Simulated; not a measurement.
The numbers below are computed, except where a source is named.
The copper ion Cu4+, configuration [Ar] 3d7. Level of theory: non-relativistic Kohn-Sham, TPSS, spin-polarised, spherical densities, point nucleus; open shells are filled with parallel spins first; meta-GGA in the generalised Kohn-Sham scheme (a radial shooting solver on a logarithmic mesh with Libxc functionals).

Normalised radial functions P(r) = r R(r), r in bohr:

| r | 3p up |
|---|---|
| 0.002775 | 0.0020 |
| 0.003129 | 0.0026 |
| 0.003528 | 0.0032 |
| 0.003977 | 0.0041 |
| 0.004449 | 0.0051 |
| 0.005016 | 0.0064 |
| 0.005656 | 0.0081 |
| 0.006377 | 0.0101 |
| 0.00719 | 0.0127 |
| 0.008042 | 0.0157 |
| 0.009067 | 0.0197 |
| 0.01022 | 0.0247 |
| 0.01153 | 0.0308 |
| 0.01289 | 0.0377 |
| 0.01454 | 0.0469 |
| 0.01639 | 0.0580 |
| 0.01848 | 0.0715 |
| 0.02083 | 0.0879 |
| 0.0233 | 0.1061 |
| 0.02628 | 0.1293 |
| 0.02963 | 0.1566 |
| 0.0334 | 0.1885 |
| 0.03766 | 0.2254 |
| 0.04212 | 0.2644 |
| 0.0475 | 0.3110 |
| 0.05355 | 0.3621 |
| 0.06038 | 0.4168 |
| 0.06808 | 0.4735 |
| 0.07614 | 0.5262 |
| 0.08585 | 0.5792 |
| 0.0968 | 0.6247 |
| 0.1091 | 0.6575 |
| 0.1231 | 0.6716 |
| 0.1376 | 0.6622 |
| 0.1552 | 0.6222 |
| 0.175 | 0.5459 |
| 0.1973 | 0.4298 |
| 0.2224 | 0.2731 |
| 0.2488 | 0.0927 |
| 0.2805 | -0.1303 |
| 0.3163 | -0.3725 |
| 0.3566 | -0.6181 |
| 0.4021 | -0.8482 |
| 0.4497 | -1.0314 |
| 0.5071 | -1.1767 |
| 0.5717 | -1.2568 |
| 0.6446 | -1.2657 |
| 0.721 | -1.2125 |
| 0.8129 | -1.1009 |
| 0.9166 | -0.9492 |
| 1.033 | -0.7760 |
| 1.165 | -0.5996 |
| 1.303 | -0.4458 |
| 1.469 | -0.3042 |
| 1.657 | -0.1931 |
| 1.868 | -0.1134 |
| 2.106 | -0.0611 |
| 2.356 | -0.0314 |
| 2.656 | -0.0138 |
| 2.995 | -0.0054 |

3p up: eigenvalue -142.10 eV, 1 radial node at r = 0.262 bohr, <r> = 0.728 bohr, 90 % of the charge inside 1.11 bohr.

The calculation behind this took 0.13 s on one thread (processor not recorded).
